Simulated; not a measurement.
C₁₀H₆F₁₂FeO₆⁻, that is cis-Fe(H2O)2(hfac)2 with one electron more. Total charge -1; quartet. Geometry PBE-D4/def2-SVP, that of the neutral quintet; atoms count from 1.

```xyz
35

Fe    0.565   -0.002   -0.076
O     2.579    0.927   -0.351
H     3.082    0.088   -0.427
H     2.697    1.163    0.595
O     2.006   -1.810   -0.360
H     1.656   -1.907   -1.278
H     1.727   -2.618    0.110
O    -0.520    1.576   -0.543
C    -0.946    1.945   -1.683
C    -1.785    3.236   -1.650
F    -1.047    4.257   -1.168
F    -2.853    3.076   -0.845
F    -2.232    3.587   -2.876
C    -0.730    1.292   -2.917
C     0.006    0.103   -3.007
C     0.201   -0.570   -4.373
F    -0.256   -1.841   -4.335
F     1.517   -0.617   -4.680
F    -0.438    0.076   -5.369
O     0.570   -0.522   -2.041
H    -1.161    1.721   -3.827
O     1.290    0.246    1.824
C     0.768   -0.163    2.916
C     1.518    0.309    4.174
F     2.803   -0.108    4.125
F     0.970   -0.161    5.314
F     1.523    1.656    4.234
C    -0.369   -0.974    3.056
C    -1.100   -1.421    1.934
C    -2.336   -2.315    2.147
F    -2.136   -3.517    1.561
F    -3.424   -1.755    1.587
F    -2.598   -2.529    3.455
O    -0.847   -1.169    0.714
H    -0.702   -1.259    4.060
```

Single mean-field runs in def2-TZVP are fitted with def2-universal-jkfit. The charge -1 quartet is spin-contaminated (final ⟨S²⟩ up to 4.65, 3.75 for a pure state).

Q: Estimate the Mulliken populations of the heavy atoms from the PBE0/def2-TZVP orbitals of the program.

A: 
| atom | charge (e) | spin (α − β) | d electrons |
| --- | --- | --- | --- |
| Fe1 | 0.75 | 3.76 | 6.42 |
| O2 | -0.60 | 0.01 | – |
| O5 | -0.63 | 0.01 | – |
| O8 | -0.47 | -0.01 | – |
| C9 | 0.30 | -0.21 | – |
| C10 | 0.43 | 0.00 | – |
| F11 | -0.17 | 0.00 | – |
| F12 | -0.16 | 0.00 | – |
| F13 | -0.18 | 0.00 | – |
| C14 | -0.47 | 0.11 | – |
| C15 | 0.32 | -0.21 | – |
| C16 | 0.42 | 0.00 | – |
| F17 | -0.17 | 0.00 | – |
| F18 | -0.18 | 0.00 | – |
| F19 | -0.18 | 0.00 | – |
| O20 | -0.55 | -0.02 | – |
| O22 | -0.54 | -0.03 | – |
| C23 | 0.27 | -0.24 | – |
| C24 | 0.42 | 0.00 | – |
| F25 | -0.18 | 0.00 | – |
| F26 | -0.18 | 0.00 | – |
| F27 | -0.17 | 0.00 | – |
| C28 | -0.45 | 0.13 | – |
| C29 | 0.24 | -0.24 | – |
| C30 | 0.44 | 0.00 | – |
| F31 | -0.18 | 0.00 | – |
| F32 | -0.16 | 0.00 | – |
| F33 | -0.18 | 0.00 | – |
| O34 | -0.47 | -0.04 | – |
Mulliken values depend strongly on the basis.

Q: Where does the spin sit?

A: Summed by element: Fe 3.76, O -0.08, H -0.01, C -0.65, F -0.03, of 3 unpaired in all. Largest on single atoms: Fe1 3.76, C23 -0.24, C29 -0.24.

Q: And the Mayer bond orders between heavy atoms (over 0.3)?

A: Fe1–O8 0.49 (1.97 Å); Fe1–O20 0.36 (2.03 Å); Fe1–O22 0.38 (2.05 Å); Fe1–O34 0.47 (1.99 Å); O8–C9 1.37 (1.27 Å); C9–C10 1.05 (1.54 Å); C9–C14 1.27 (1.41 Å); C10–F11 1.15 (1.35 Å); C10–F12 1.15 (1.35 Å); C10–F13 1.12 (1.35 Å); C14–C15 1.34 (1.40 Å); C15–C16 1.05 (1.54 Å); C15–O20 1.32 (1.28 Å); C16–F17 1.15 (1.35 Å); C16–F18 1.14 (1.35 Å); C16–F19 1.13 (1.35 Å); O22–C23 1.36 (1.28 Å); C23–C24 1.06 (1.54 Å); C23–C28 1.32 (1.40 Å); C24–F25 1.13 (1.35 Å); C24–F26 1.12 (1.35 Å); C24–F27 1.15 (1.35 Å); C28–C29 1.28 (1.41 Å); C29–C30 1.06 (1.54 Å); C29–O34 1.38 (1.27 Å); C30–F31 1.13 (1.35 Å); C30–F32 1.16 (1.35 Å); C30–F33 1.12 (1.35 Å).
